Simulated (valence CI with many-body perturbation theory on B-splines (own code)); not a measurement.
# Fl CIX: electric-dipole lines

Method: relativistic CI+MBPT: four valence electrons over a frozen Dirac-Fock core [He], radial functions for each j: 11 s, 11 p, 10 d, 8 f, 5 g, 2 h, with the one-electron correlation potential Σ1 (screened to all orders), the two-electron term Σ2, the three-electron term Σ3, Breit, model QED; selected single and double excitations, second order for the rest, scaled by the run's own slope (own B-spline code, finite nucleus).

No measured spectrum was set against this ion. As an estimate, large intervals hold to a few tenths of a per cent, small ones and those within an open d or f shell to about a per cent. Among the levels kept, up to 1900 cm⁻¹ of a level comes from second order outside the variational space, and about a tenth of that is noise between levels of different J, which matters for small intervals. The start configuration was taken from a lighter ion of the sequence.

Lines 201 to 250 of 580 in falling wavelength, among levels below 45712 eV, chosen from the strongest by gf and those to the six lowest levels. Wavelengths and rates use the calculated energies. Electric multipoles are in the length gauge, E1 and E2 with the static RPA response of the core. Weak lines are less certain than strong ones. Lines between different terms over intervals too small for the method are left out, as are lines whose strength nearly cancels. The highest levels of a list are the least certain.

Levels are named by their leading jj configuration (3d3/2^4 stands for four electrons in 3d with j = 3/2), which in mixed levels can hold well under half, so a name can repeat and another be missing.

```csv
λ vac (nm),Upper,Lower,A (s⁻¹),log gf,Branch %
0.3214,(2s^2 2p1/2 3p3/2) J=1,(2s^2 2p1/2 3s) J=1,6.43e+13,-0.52,29.1
0.3213,(2s^2 2p1/2 3p3/2) J=1,(2s^2 2p1/2 3s) J=0,1.28e+14,-0.23,57.8
0.3212,(2s^2 2p1/2 3d3/2) J=1,(2s^2 2p1/2 3p1/2) J=1,4.77e+13,-0.65,0.3
0.3199,(2s 2p1/2^2 3p3/2) J=1,(2s 2p1/2^2 3s) J=1,6.52e+13,-0.52,4.4
0.3018,(2s 2p1/2^2 3p3/2) J=1,(2s^2 2p1/2 3p1/2) J=0,6.99e+12,-1.54,0.5
0.2944,(2s^2 2p1/2 3d5/2) J=2,(2s 2p1/2^2 3s) J=1,2.91e+11,-2.72,0.0
0.2925,(2s 2p1/2^2 3p3/2) J=1,(2s^2 2p1/2 3p1/2) J=1,4.67e+11,-2.75,0.0
0.1922,(2s^2 2p1/2 4p1/2) J=0,(2s 2p1/2^2 3p3/2) J=1,3.22e+12,-2.75,0.3
0.1826,(2s^2 2p1/2 4p1/2) J=1,(2s^2 2p1/2 3d3/2) J=1,4.26e+13,-1.19,4.2
0.1821,(2s 2p1/2^2 4p1/2) J=0,(2s 2p1/2^2 3d3/2) J=1,2.51e+14,-0.90,24.8
0.1820,(2s 2p1/2^2 4p1/2) J=1,(2s 2p1/2^2 3d3/2) J=1,4.20e+13,-1.20,1.6
0.1820,(2s 2p1/2^2 4p1/2) J=1,(2s 2p1/2^2 3d3/2) J=2,2.08e+14,-0.51,7.9
0.1819,(2s^2 2p1/2 4p1/2) J=1,(2s^2 2p1/2 3d3/2) J=2,2.09e+14,-0.51,20.4
0.1816,(2s^2 2p1/2 4p1/2) J=0,(2s^2 2p1/2 3d3/2) J=1,2.44e+14,-0.92,24.2
0.1810,(2s 2p1/2^2 4s) J=1,(2s 2p1/2^2 3p3/2) J=1,1.07e+14,-0.80,6.6
0.1805,(2s 2p1/2^2 4s) J=1,(2s 2p1/2^2 3p3/2) J=2,5.35e+14,-0.11,32.9
0.1805,(2s^2 2p1/2 4s) J=0,(2s^2 2p1/2 3p3/2) J=1,6.43e+14,-0.50,39.5
0.1804,(2s^2 2p1/2 4s) J=1,(2s^2 2p1/2 3p3/2) J=1,1.07e+14,-0.81,6.0
0.1803,(2s 2p1/2^2 4s) J=0,(2s 2p1/2^2 3p3/2) J=1,6.39e+14,-0.51,40.4
0.1803,(2s^2 2p1/2 4s) J=1,(2s^2 2p1/2 3p3/2) J=2,5.38e+14,-0.10,30.2
0.1714,(2s^2 2p1/2 3s) J=1,(2s^2 2p3/2^2) J=2,1.32e+09,-5.76,0.0
0.1634,(2s 2p1/2^2 4p3/2) J=2,(2s 2p1/2^2 3d5/2) J=2,5.64e+12,-1.95,2.3
0.1634,(2s 2p1/2^2 4p3/2) J=1,(2s 2p1/2^2 3d5/2) J=2,8.70e+13,-0.98,7.1
0.1631,(2s^2 2p1/2 4p3/2) J=1,(2s^2 2p1/2 3d5/2) J=2,8.71e+13,-0.98,34.6
0.1631,(2s^2 2p1/2 4p3/2) J=2,(2s^2 2p1/2 3d5/2) J=2,5.86e+12,-1.93,2.3
0.1631,(2s^2 2p1/2 4p3/2) J=2,(2s^2 2p1/2 3d5/2) J=3,8.05e+13,-0.79,31.2
0.1629,(2s 2p1/2^2 4p3/2) J=2,(2s 2p1/2^2 3d5/2) J=3,7.90e+13,-0.80,32.6
0.1572,(2s 2p1/2^2 3p1/2) J=1,(2s^2 2p3/2^2) J=2,1.90e+08,-6.67,0.0
0.1568,(2s 2p1/2 2p3/2 3p1/2) J=3,(2s 2p1/2^2 3d5/2) J=3,6.74e+11,-2.76,0.0
0.1558,(2s 2p1/2^2 4f5/2) J=3,(2s 2p1/2^2 3d5/2) J=2,9.35e+12,-1.62,0.4
0.1558,(2s 2p1/2^2 4f5/2) J=2,(2s 2p1/2^2 3d5/2) J=2,1.11e+14,-0.69,5.2
0.1554,(2s^2 2p1/2 4f5/2) J=3,(2s^2 2p1/2 3d5/2) J=2,5.76e+12,-1.84,0.3
0.1554,(2s^2 2p1/2 4f5/2) J=3,(2s^2 2p1/2 3d5/2) J=3,1.19e+14,-0.52,5.6
0.1553,(2s^2 2p1/2 4f5/2) J=2,(2s^2 2p1/2 3d5/2) J=2,1.16e+14,-0.68,5.3
0.1553,(2s^2 2p1/2 4f5/2) J=2,(2s^2 2p1/2 3d5/2) J=3,8.44e+12,-1.82,0.4
0.1553,(2s 2p1/2^2 4f5/2) J=3,(2s 2p1/2^2 3d5/2) J=3,1.19e+14,-0.52,5.5
0.1553,(2s 2p1/2^2 4f5/2) J=2,(2s 2p1/2^2 3d5/2) J=3,8.43e+12,-1.82,0.4
0.1531,(2s 2p1/2^2 4f7/2) J=3,(2s 2p1/2^2 3d5/2) J=2,1.84e+15,0.65,90.1
0.1527,(2s^2 2p1/2 4f7/2) J=4,(2s^2 2p1/2 3d5/2) J=3,1.92e+15,0.78,94.9
0.1527,(2s^2 2p1/2 4f7/2) J=3,(2s^2 2p1/2 3d5/2) J=2,1.83e+15,0.65,90.1
0.1527,(2s^2 2p1/2 4f7/2) J=3,(2s^2 2p1/2 3d5/2) J=3,9.26e+13,-0.64,4.6
0.1526,(2s 2p1/2^2 4f7/2) J=4,(2s 2p1/2^2 3d5/2) J=3,1.93e+15,0.78,94.9
0.1526,(2s 2p1/2^2 4f7/2) J=3,(2s 2p1/2^2 3d5/2) J=3,9.29e+13,-0.64,4.6
0.1491,(2s^2 2p1/2 4p3/2) J=1,(2s^2 2p1/2 3d3/2) J=1,5.54e+12,-2.26,2.2
0.1491,(2s^2 2p1/2 4f5/2) J=2,(2s 2p1/2^2 3p3/2) J=1,4.40e+12,-2.13,0.2
0.1488,(2s 2p1/2^2 4p3/2) J=2,(2s 2p1/2^2 3d3/2) J=2,5.76e+12,-2.02,2.4
0.1487,(2s 2p1/2^2 4p3/2) J=1,(2s 2p1/2^2 3d3/2) J=1,5.17e+12,-2.29,0.4
0.1486,(2s^2 2p1/2 4p3/2) J=2,(2s^2 2p1/2 3d3/2) J=2,5.73e+12,-2.02,2.2
0.1468,(2s 2p1/2^2 4d5/2) J=3,(2s^2 2p1/2 3d5/2) J=2,2.28e+12,-2.29,0.1
0.1463,(2s 2p1/2^2 4d3/2) J=1,(2s 2p1/2^2 3p3/2) J=1,1.52e+14,-0.84,12.7
```

The run behind this took 1.7 min of wall time on one thread of Arm Neoverse V2. The host was shared with other jobs, which can slow a run.
